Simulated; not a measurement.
Dynamic dipole polarisability and lines of the rutherfordium ion Rf2+, [Rn] 5f14 7s2. All-electron calculation, scalar-relativistic Kohn-Sham, LDA (Slater exchange, VWN5 correlation), spin-unpolarised, spherical densities, finite nucleus; Fermi nuclear charge, rms radius of each element as measured or else 0.836 A^(1/3) + 0.57 fm. Program: a radial shooting solver on a logarithmic mesh with Libxc functionals. Time-dependent linear response with the Hartree and adiabatic LDA kernel, continuum included through the Sternheimer equations, no spin-orbit coupling, so fine structure and intercombination lines are absent. Lines are the poles of the dipole polarisability below minus the highest occupied eigenvalue, found on a grid refined at the orbital gaps; the lowest seven at most are given, and weak or close lines can be missed. The first line takes the name of the lowest orbital gap if no other gap lies below it; otherwise a line is named after a gap within 0.6 % of it, if that gap stands alone.

| photon energy (eV) | alpha (bohr^3) |
|---|---|
| 0 | 27.25 |
| 0.339 | 27.28 |
| 2.375 | 29.12 |
| 4.410 | 35.32 |
| 6.445 | 56.21 |
| 8.481 | 940.4 |
| 10.516 | -38.71 |
| 12.552 | -13.37 |
| 14.587 | -4.235 |
| 16.622 | -0.6090 |
| 18.658 | 12.27 |

Lines (eV, oscillator strength): 8.584 (144.4 nm, 7s-7p), f = 2.21; 15.303 (81.02 nm, 7s-8p), f = 0.0292; 18.694 (66.32 nm, unassigned), f = 0.00435; 19.461 (63.71 nm, unassigned), f = 0.318. Higher lines, where found, are left out when the end of the mesh affects them. Those listed give 84 % of the static polarisability (sum of f/w^2). Orbital energy gaps for comparison: 7s-7p 7.747 eV; 7s-8p 15.345 eV; 7s-9p 17.676 eV; 5f-6d 17.914 eV. At laser wavelengths: 1550 nm 27.44, 1064 nm 27.67, 780 nm 28.05, 532 nm 29.04, 355 nm 31.72, 266 nm 36.65, 193 nm 55.78 bohr^3.

Time and hardware: the calculation behind this needed 15 s (wall time) on one thread (processor not recorded).
